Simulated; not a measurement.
Results of a calculation; reference values are marked as such.
Isoelectronic series with 57 electrons, all held in the configuration [Kr] 4d10 4f11, which need not be the ground one along the series. Level of theory: Dirac Kohn-Sham, PBE, spin-unpolarised, spherical densities, finite nucleus; open shells fill j = l - 1/2 first; Fermi nuclear charge, rms radius of each element as measured or else 0.836 A^(1/3) + 0.57 fm (a radial shooting solver on a logarithmic mesh with Libxc functionals). Total energies (hartree) and orbital eigenvalues (eV) (* marks an orbital that is empty in some or all of the ions):

| ion | E (hartree) | 5s1/2* | 4f7/2 | 4f5/2 | 4d5/2 | 4d3/2 |
|---|---|---|---|---|---|---|
| Bi26+ | -21273.4743 | -770.9526 | -855.5399 | -862.1162 | -1126.338 | -1152.431 |
| Po27+ | -21909.4263 | -818.8215 | -914.7588 | -921.9026 | -1192.803 | -1220.753 |
| At28+ | -22557.3372 | -868.1358 | -975.7279 | -983.4728 | -1261.041 | -1290.946 |
| Rn29+ | -23216.8083 | -918.8883 | -1038.442 | -1046.823 | -1331.049 | -1363.012 |
| Fr30+ | -23888.7777 | -971.1191 | -1102.894 | -1111.947 | -1402.823 | -1436.947 |
| Ra31+ | -24573.0163 | -1024.828 | -1169.080 | -1178.842 | -1476.359 | -1512.755 |
| Ac32+ | -25270.0253 | -1080.042 | -1236.995 | -1247.505 | -1551.655 | -1590.435 |
| Th33+ | -25979.1779 | -1136.746 | -1306.635 | -1317.933 | -1628.711 | -1669.993 |

Time and hardware: 8 timed runs behind this needed 0.14 s of wall time each, on one thread (processor not recorded).
